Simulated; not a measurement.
Values are calculated unless marked as measured or tabulated.
Question: The fermium ion Fm60+, 40 electrons, occupied as [Kr] 4d4. Level of theory: Dirac Kohn-Sham, relativistic LDA (MacDonald-Vosko exchange, VWN5 correlation), spin-unpolarised, spherical densities, finite nucleus; open shells fill j = l - 1/2 first; Fermi nuclear charge, rms radius 5.89 fm (estimated from 0.836 A^(1/3) + 0.57 fm) (a radial shooting solver on a logarithmic mesh with Libxc functionals).

Spin-orbit splittings of the eigenvalues, e(l+1/2) - e(l-1/2), with zeta = 2 splitting/(2l+1) and mean radii in bohr:

| shell | occ. | splitting (eV) | zeta (eV) | <r> j=l-1/2 | <r> j=l+1/2 |
|---|---|---|---|---|---|
| 2p | 6 | 5750 | 3833 | 0.03972 | 0.05101 |
| 3p | 6 | ? | ? | 0.1200 | 0.1392 |
| 3d | 10 | 272.3 | 108.9 | 0.1192 | 0.1247 |
| 4p | 6 | 466.2 | 310.8 | 0.2542 | 0.2827 |
| 4d | 4 | 91.94 | 36.77 | 0.2691 | 0.2766 |
| 5p | 0 | 206.3 | 137.5 | 0.4422 | 0.4793 |

Estimate the 3p splitting.

Answer: 1393 eV (zeta = 928.8 eV).

Cost: the run behind this took 0.09 s on one thread (processor not recorded).
